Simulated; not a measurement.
A set of 12 reactions (group exchange), with CCSD(T)/CBS values in kJ/mol:

| reaction | ΔE |
| --- | --- |
| `[OH][SnH3]` + `CNBF` → `FBN[CH2][SnH3]` + H₂O | 39.2 |
| `O[Si]1([SeH])CN1` + `C=COC` → `CO/C=C\[SeH]` + `O[SiH]1CN1` | 110.2 |
| `N[SiH](N)S` + CH₄ → `C[SiH](N)S` + NH₃ | 69.2 |
| `N=C(Cl)[SeH]` + `[CH3][GaH][CH3]` → `[CH3][Ga]([CH3])[SeH]` + `N=CCl` | -163.9 |
| `C=CC(C)=O` + `COC=O` → `C=CCOC=O` + `CC=O` | 27.1 |
| `COC(=O)OC` + `CC` → `CCC(=O)OC` + CH₃OH | 20.3 |
| `[F][Ge]([F])([Cl])[SeH]` + `B[SiH2]F` → `B[SiH](F)[SeH]` + `[F][GeH]([F])[Cl]` | -29.7 |
| `C[SiH2]N(C)C` + `C[SiH2][SiH2]F` → `C[SiH2][SiH2][SiH2]F` + `CN(C)C` | 94.0 |
| `C[O][Ti]([F])([Cl])[SeH]` + `[SiH3]C1=C[SiH2]1` → `C[SiH2]C1=C[SiH2]1` + `[OH][Ti]([F])([Cl])[SeH]` | -76.4 |
| `BCC(C)N` + `C=CCC` → `B/C=C/CC` + `CC(C)N` | -33.9 |
| `CCB(C)F` + `FCOC(F)[SiH3]` → `CCB(C)[SiH3]` + `FCOC(F)F` | 183.1 |
| `CCC(Cl)CCl` + `[NH2][GeH2][OH]` → `[NH2][GeH]([OH])[CH2]Cl` + `CCCCl` | -22.0 |

Gas-phase electronic energies from the program, PBE0-D4/def2-TZVP geometries. CCSD(T)/CBS adds triple-zeta CCSD(T) − MP2 to the extrapolated MP2 energy (def2 sets, frozen cores). This one scheme is used for every species. Double bonds are as drawn, so ΔE can hold a change between cis and trans. Functionals use def2-TZVPP. B3LYP here is the variant with VWN-RPA as its local correlation; programs differ in this. def2 core potentials past Kr. For Ga, Ge, Se, Sn, Ti outer-core shells are correlated without core-valence functions, which leaves a few kJ/mol of doubt a bond. Scalar relativity is left out up to krypton. One conformer a species, not always the lowest. Close contacts that the SMILES don't draw, and that count in the energies: Se···B 2.25 Å in `B[SiH](F)[SeH]`.

Q: Give the mean, mean absolute and largest difference (level minus CCSD(T)/CBS, kJ/mol) for: r2SCAN-D4, PBE0-D4, B3LYP-D4, B2PLYP, PBE0, B3LYP, MP2/def2-TZVPP, CCSD/def2-TZVPP, CCSD(T)/def2-TZVPP, HF/def2-QZVPP, MP2/def2-QZVPP, SCS-MP2/def2-QZVPP, HF/CBS(def2), CCSD/CBS(def2). (Estimate.)

A: The calculation gave: 
```json
{"level": "r2SCAN-D4", "mean": "0.2", "mean absolute": "5.5", "largest": "-13.8"}
{"level": "PBE0-D4", "mean": "-2.8", "mean absolute": "5.1", "largest": "-15.0"}
{"level": "B3LYP-D4", "mean": "2.1", "mean absolute": "4.0", "largest": "7.9"}
{"level": "B2PLYP", "mean": "2.7", "mean absolute": "4.7", "largest": "10.9"}
{"level": "PBE0", "mean": "-2.4", "mean absolute": "5.3", "largest": "-14.1"}
{"level": "B3LYP", "mean": "2.8", "mean absolute": "6.1", "largest": "14.5"}
{"level": "MP2/def2-TZVPP", "mean": "0.4", "mean absolute": "2.9", "largest": "-7.7"}
{"level": "CCSD/def2-TZVPP", "mean": "0.6", "mean absolute": "3.0", "largest": "9.7"}
{"level": "CCSD(T)/def2-TZVPP", "mean": "-0.1", "mean absolute": "2.0", "largest": "5.1"}
{"level": "HF/def2-QZVPP", "mean": "8.7", "mean absolute": "13.7", "largest": "57.0"}
{"level": "MP2/def2-QZVPP", "mean": "0.6", "mean absolute": "3.0", "largest": "8.6"}
{"level": "SCS-MP2/def2-QZVPP", "mean": "2.6", "mean absolute": "3.9", "largest": "8.2"}
{"level": "HF/CBS(def2)", "mean": "8.7", "mean absolute": "13.7", "largest": "57.1"}
{"level": "CCSD/CBS(def2)", "mean": "0.7", "mean absolute": "2.2", "largest": "9.0"}
```

The largest T1 diagnostic in the set is 0.023, for `[OH][Ti]([F])([Cl])[SeH]` (customary mark 0.02).

CCSD(T)/CBS is a level of theory with its own doubt, and the functionals carry their triple-zeta basis error, so these figures describe this set and don't rank the functionals.

Wall-clock times of runs on species here (3 to 16 atoms): PBE0-D4/def2-TZVPP single point (48 runs), 0.2 to 19 s each on 2 to 4 threads, plus one NVIDIA H100 GPU for 4 of the runs; B3LYP-D4/def2-TZVPP single point (48 runs), 0.25 to 23 s each on 2 to 4 threads, plus one NVIDIA H100 GPU for 4 of the runs; CCSD(T)/def2-QZVPP single point (7 runs), 1.4 s to 4.8 min each on 2 to 4 threads, plus one NVIDIA H100 GPU for one of the runs; MP2/def2-QZVPP single point (39 runs), 5.5 to 55 s each on 2 to 4 threads, plus one NVIDIA H100 GPU for 7 of the runs; CCSD(T)/def2-TZVPP single point (48 runs), 0.3 s to 17 min each on 2 to 4 threads, plus one NVIDIA H100 GPU for 8 of the runs; PBE0-D4/def2-TZVP vibrational analysis (34 runs), 0.8 s to 3.7 min each on 2 to 4 threads, plus one NVIDIA H100 GPU for 2 of the runs. They ran on various AMD EPYC, Arm Neoverse and Intel Xeon processors (where recorded). Some hosts and some GPUs were shared, and the program was a development build.
